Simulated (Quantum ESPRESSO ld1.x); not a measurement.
All-electron atom: Fm LXI in [Kr] 4d4. Calculated with ld1.x of Quantum ESPRESSO 7.5: Dirac Kohn-Sham, PBEsol, spin-unpolarised, spherical densities, point nucleus; open shells are shared between the two j in proportion to 2j + 1.

Spin-orbit splittings of the eigenvalues, e(l+1/2) - e(l-1/2), with zeta = 2 splitting/(2l+1) and mean radii in bohr:

shell  occ.  splitting (eV)  zeta (eV)  <r> j=l-1/2  <r> j=l+1/2
2p        6            5860       3907      0.03947      0.05084
3p        6            1418      945.2       0.1195       0.1388
3d       10           274.6      109.8       0.1190       0.1245
4p        6           473.0      315.4       0.2534       0.2821
4d        4           92.54      37.02       0.2687       0.2762
5p        0           208.0      138.7       0.4417       0.4792

The calculation behind this needed 0.71 s on one thread (processor not recorded).
